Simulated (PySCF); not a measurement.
## Static response to an electric field

Species: C2H9NSi2.
Geometry (GFN2-xTB, Å), atoms numbered from 1 in this order:
```xyz
14
C2H9NSi2 angstrom
C      0.3281   -1.0854   -0.7378
C     -0.9137   -0.9862    0.1562
Si    -1.2504    0.8435    0.5456
N      0.3931    1.3757    0.4053
Si     1.5628    0.2728   -0.2423
H      0.7561   -2.0877   -0.6909
H      0.0303   -0.9277   -1.7759
H     -0.7224   -1.5160    1.0911
H     -1.7620   -1.4872   -0.3118
H     -1.7558    1.0763    1.9018
H     -2.1147    1.4990   -0.4452
H      0.6595    2.3046    0.6794
H      2.2657    0.8685   -1.3839
H      2.5227   -0.1508    0.7861
```

Level: PBE0/def2-SVPD (PySCF), static field, nuclei fixed, core orbitals frozen in the response. The polarisability tensor in these axes (au):

```
x   88.86 -1.33 -4.92
y   -1.33 78.66  3.31
z   -4.92  3.31 72.45
```

What are the eigenvalues, a third of the trace, and Δα (Δα² = ½Σ(αi − αj)² over the three pairs)?

Principal values 70.13, 79.22 and 90.63 au; mean 79.99 au = 11.85 Å³ = 13.19 × 10⁻⁴⁰ C²·m²/J; Δα = 17.80 au (22 % of the mean).

What is the dipole moment?

0.13 D at this geometry.

How large is μ²/3kT at 298 K beside α?

In Gaussian units μ²/3kT = 0.13 Å³ against 11.85 Å³, a ratio of 0.01; the Debye molar polarisation (4π/3)N_A(α + μ²/3kT) is 30.2 cm³/mol, leaving out the vibrational part.

Sum over states: ᾱ = Σ f/ω², ω in Eh. What share falls to these 8 lowest TDDFT singlets (eV, f)? 6.04, 0.0049; 6.46, 0.0123; 6.77, 0.0021; 7.27, 0.0112; 7.32, 0.0117; 7.42, 0.0005; 7.45, 0.0124; 7.74, 0.0001.

They add up to 0.84 au, 1.1 % of the 79.99 au; the largest single term is 0.22 au, from the state at 6.46 eV. Terms in order: 0.10, 0.22, 0.03, 0.16, 0.16, 0.01, 0.17, 0.00 au. Higher excitations give the rest. The strengths listed sum to 0.055.

Find the Langevin capture rate constant for O2+ (31.990 u) meeting this molecule (103.027 u), k = 2.342 × 10⁻⁹ cm³/s × √(α in Å³ / reduced mass in u).

The reduced mass is 24.41 u, so k = 1.63 × 10⁻⁹ cm³/s.

What would n − 1 = 2πNα be for an ideal gas of these molecules at 400 K and 1 atm, electronic part alone?

N = p/kT = 1.8347 × 10¹⁹ cm⁻³, so n − 1 = 2π × N × 11.85 × 10⁻²⁴ cm³ = 1367 × 10⁻⁶ at long wavelengths, for an ideal gas.

What depolarisation ratio follows for Rayleigh scattering of linearly polarised light, taking the static tensor?

ρ = 3Δα²/(45ᾱ² + 4Δα²) = 950.0/(287954 + 1266.7) = 0.00328.

Geometry: GFN2-xTB, one conformer, isolated molecule.

These values come from a run that also computed excited states. Hardware: an x86-64 server with one thread, no GPU, shared host. Cost: 17 s.
